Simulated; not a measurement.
A set of 12 reactions (group exchange), with CCSD(T)/CBS values in kJ/mol:

| reaction | ΔE |
| --- | --- |
| `CSCS` + `NBF` → `CSCB(N)F` + H₂S | -54.6 |
| `C=C(S)S` + `[SiH3]Cl` → `C=C(S)[SiH2]Cl` + H₂S | -49.7 |
| `C[Si](N)(O)[SiH3]` + `[AlH3]` → `N[Si](O)([AlH2])[SiH3]` + CH₄ | 8.5 |
| `CB(F)O[SiH3]` + CH₄ → `CB(C)O[SiH3]` + H–F | 154.3 |
| `[F][AlH][CH](F)[SiH3]` + `FB1CC1` → `FB1CC1[SiH3]` + `F[CH2][AlH][F]` | -20.5 |
| `BN[SiH2]C=C` + `FC(F)F` → `BN[SiH2]F` + `C=CC(F)F` | -151.5 |
| `COB[SiH2][SiH3]` + `C#CCC` → `C#CCC[SiH3]` + `COB[SiH3]` | 18.9 |
| `[F][Al]([SiH3])[Cl]` + `CC` → `C[CH2][Al]([SiH3])[Cl]` + H–F | 196.1 |
| `[CH3][AlH][AlH][F]` + BH₃ → `[BH2][AlH][AlH][CH3]` + H–F | 209.3 |
| `O[CH]([SiH3])[SnH3]` + `C[CH2][GeH2][Cl]` → `C[CH2][GeH]([SiH3])[Cl]` + `O[CH2][SnH3]` | -23.8 |
| `N[SiH2][NH][GeH2][NH2]` + `C[SeH]` → `N[SiH2]C[SeH]` + `[NH2][GeH2][NH2]` | 68.9 |
| `[BH2][SnH2][CH2]F` + `BF` → `[BH2][SnH2][BH]F` + `CF` | -23.1 |

Gas-phase electronic energies from the program, PBE0-D4/def2-TZVP geometries. CCSD(T)/CBS is the MP2 limit (def2-TZVPP, def2-QZVPP) plus CCSD(T) − MP2 in def2-TZVPP, frozen cores. This one scheme is used for every species. Functionals use def2-TZVPP. B3LYP here is the variant with VWN-RPA as its local correlation; programs differ in this. Elements past krypton have def2 core potentials. For Ge, Se, Sn outer-core shells are correlated without core-valence functions, which leaves a few kJ/mol of doubt a bond. Scalar relativity is left out up to krypton. Each species was taken in one conformer, which may not be the lowest.

Task: Give the mean, mean absolute and largest difference (level minus CCSD(T)/CBS, kJ/mol) for: PBE-D4, r2SCAN-D4, PBE0-D4, B3LYP-D4, ωB97X-V, ωB97M-V, PBE, PBE0, HF/def2-TZVPP, MP2/def2-TZVPP, SCS-MP2/def2-TZVPP, CCSD/def2-TZVPP, CCSD(T)/def2-TZVPP, MP2/def2-QZVPP. (Estimate.)

Result: Computed: 
```
             level  mean  mean absolute  largest
            PBE-D4  -2.2           10.1    -22.9
         r2SCAN-D4   1.6            5.1     11.1
           PBE0-D4  -1.8            7.0    -16.6
          B3LYP-D4   2.4            3.9      9.7
           ωB97X-V   2.6            3.0      8.0
           ωB97M-V   2.3            3.4      7.5
               PBE  -1.0           10.0    -20.7
              PBE0  -0.6            7.0    -14.6
     HF/def2-TZVPP   8.5           10.1     29.9
    MP2/def2-TZVPP   1.7            3.2     10.1
SCS-MP2/def2-TZVPP   3.5            5.1     14.1
   CCSD/def2-TZVPP   1.2            2.8      6.9
CCSD(T)/def2-TZVPP   0.6            1.8      7.0
    MP2/def2-QZVPP   1.5            3.5     11.9
```

The largest T1 diagnostic in the set is 0.015, for `[BH2][SnH2][BH]F` (customary mark 0.02).

CCSD(T)/CBS is a level of theory with its own doubt, and the functionals carry their triple-zeta basis error, so these figures describe this set and don't rank the functionals.

Wall-clock times of runs on species here (2 to 14 atoms): PBE-D4/def2-TZVPP single point (44 runs), 0.2 to 8 s each on 2 to 4 threads, plus one NVIDIA H100 GPU for 3 of the runs; B3LYP-D4/def2-TZVPP single point (44 runs), 0.25 to 17 s each on 2 to 4 threads, plus one NVIDIA H100 GPU for 3 of the runs; B97M-V/def2-TZVPP single point (31 runs), 0.45 to 25 s each on 2 to 4 threads; wB97M-V/def2-TZVPP single point (44 runs), 0.55 to 36 s each on 2 to 4 threads, plus one NVIDIA H100 GPU for 3 of the runs; PBE0-D4/def2-TZVP relaxation (44 runs), 0.6 s to 5.3 min each on 2 to 4 threads, plus one NVIDIA H100 GPU for 4 of the runs; PBE0-D4/def2-TZVP vibrational analysis (30 runs), 1.2 s to 5.7 min each on 2 to 4 threads. They ran on various AMD EPYC, Arm Neoverse and Intel Xeon processors (where recorded). Some hosts and some GPUs were shared, and the program was a development build.
